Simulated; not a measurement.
Species: the tin ion Sn3+. Configuration: [Kr] 4d10 5s0.75 5d0.25 (fractional occupations, a model configuration). Calculated with a radial shooting solver on a logarithmic mesh with Libxc functionals: Dirac Kohn-Sham, BLYP, spin-unpolarised, spherical densities, finite nucleus; open shells are shared between the two j in proportion to 2j + 1; Fermi nuclear charge, rms radius 4.6519 fm.

Unscreened Slater integrals over Kohn-Sham orbitals (cm^-1). Large and small components are both included.

integral,value
"F0(5d5/2,5d5/2)",56544
"F2(5d5/2,5d5/2)",30573
"F4(5d5/2,5d5/2)",20672
"F0(5d5/2,5d3/2)",56735
"F2(5d5/2,5d3/2)",30676
"G2(5d5/2,5d3/2)",30671
"G4(5d5/2,5d3/2)",20734
"F0(5d5/2,5s1/2)",66875
"G2(5d5/2,5s1/2)",19531
"F0(5d5/2,4d5/2)",72785
"F2(5d5/2,4d5/2)",14654
"F4(5d5/2,4d5/2)",6323.9
"G0(5d5/2,4d5/2)",3956.9
"G2(5d5/2,4d5/2)",4598.1
"G4(5d5/2,4d5/2)",3669.5
"F0(5d3/2,5d3/2)",56929
"F2(5d3/2,5d3/2)",30785
"F0(5d3/2,5s1/2)",67250
"G2(5d3/2,5s1/2)",20143
"F0(5d3/2,4d5/2)",73201
"F2(5d3/2,4d5/2)",14811
"G2(5d3/2,4d5/2)",4569.4
"G4(5d3/2,4d5/2)",3659.1
"F0(5s1/2,5s1/2)",93330
"F0(5s1/2,4d5/2)",112950
"G2(5s1/2,4d5/2)",16677
"F0(4d5/2,4d5/2)",182820
"F2(4d5/2,4d5/2)",91790
"F4(4d5/2,4d5/2)",60426

Run time: the calculation behind this took 0.1 s of wall time on one thread (processor not recorded).
